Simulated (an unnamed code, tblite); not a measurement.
Removing and adding an electron: InMe2(OiPr) (C₅H₁₃InO). Total charge 0; singlet. Geometry: PBE-D4/def2-SVP. The unnamed code, gas phase; energy differences of separate SCF runs; the oxidised species was run as a doublet alone; the reduced species was run as a doublet alone.

```
atom    x (Å)    y (Å)    z (Å)
 In1  -1.3656   0.8595  -0.4425
  C2  -3.4331   0.2248  -0.5482
  H3  -3.4520  -0.8809  -0.5328
  H4  -3.9118   0.5979  -1.4739
  H5  -3.9924   0.6165   0.3238
  C6  -0.1550   2.6613  -0.5911
  H7  -0.7769   3.5447  -0.8284
  H8   0.6028   2.5175  -1.3861
  H9   0.3691   2.8246   0.3708
 O10  -0.2302  -0.8183  -0.1260
 C11   1.1624  -0.7755   0.1137
 C12   1.7820  -2.0752  -0.4081
 C13   1.4442  -0.5738   1.6082
 H14   1.6470   0.0759  -0.4363
 H15   1.3361  -2.9433   0.1205
 H16   2.8814  -2.0969  -0.2589
 H17   1.5709  -2.1932  -1.4896
 H18   1.0210   0.3908   1.9600
 H19   0.9682  -1.3870   2.1949
 H20   2.5319  -0.5695   1.8303
```

In the def2 sets In takes a core potential; there is no spin–orbit coupling. The xTB rows come from tblite. HOMO above LUMO, or a gap near zero within one spin, warns that the state may not be the lowest or that an electron is smeared out.

Estimate orbital energies and vertical ionisation energies and electron affinities at: GFN1-xTB; GFN2-xTB; PBE-D4/def2-SVP; PBE-D4/def2-TZVP; BLYP-D4/def2-TZVP; PBE0-D4/def2-SVP; PBE0-D4/def2-TZVP.


| level | −HOMO (eV) | vertical IE (eV) | −LUMO (eV) | vertical EA (eV) | HOMO–LUMO gap (eV) | IE − EA (eV) | remarks |
| --- | --- | --- | --- | --- | --- | --- | --- |
| GFN1-xTB | 10.83 | 13.31 | 6.00 | 3.48 | 4.83 | 9.83 | – |
| GFN2-xTB | 10.10 | 12.75 | 6.65 | 3.85 | 3.45 | 8.90 | – |
| PBE-D4/def2-SVP | 5.29 | – | 1.46 | -0.66 | 3.83 | – | HOMO above zero (-1 doublet) |
| PBE-D4/def2-TZVP | 5.46 | 8.41 | 1.57 | – | 3.89 | – | gap within one spin near zero (+1 doublet) |
| BLYP-D4/def2-TZVP | 5.37 | 8.34 | 1.54 | – | 3.83 | – | gap within one spin near zero (+1 doublet) |
| PBE0-D4/def2-SVP | 6.73 | – | 0.77 | -0.65 | 5.96 | – | HOMO above zero (-1 doublet) |
| PBE0-D4/def2-TZVP | 6.86 | 8.62 | 0.87 | – | 6.00 | – | – |

   A HOMO above zero means that the electron is unbound at that level or that self-interaction error raises the level; the energy of removing that electron tells which. Raw xTB energy differences between charge states are shifted by several eV; the methods need an empirical correction for them. Sets without diffuse functions give affinities that are too small. A negative affinity means that the extra electron isn't bound; its size then hangs on the basis.

Wall time of the runs with 20 atoms in the input: PBE-D4/def2-SVP single point in the unnamed code (2 runs), 2 to 4.1 s each on 4 threads; PBE0-D4/def2-SVP single point in the unnamed code (2 runs), 2.8 to 6 s each on 4 threads; PBE-D4/def2-TZVP single point in the unnamed code (2 runs), 3.5 to 19 s each on 4 threads; BLYP-D4/def2-TZVP single point in the unnamed code (2 runs), 4.6 to 19 s each on 4 threads; PBE0-D4/def2-TZVP single point in the unnamed code (2 runs), 6.5 s to 2.5 min each on 4 threads. They ran on Arm Neoverse V2. The hosts were shared, and the unnamed code was a development build.
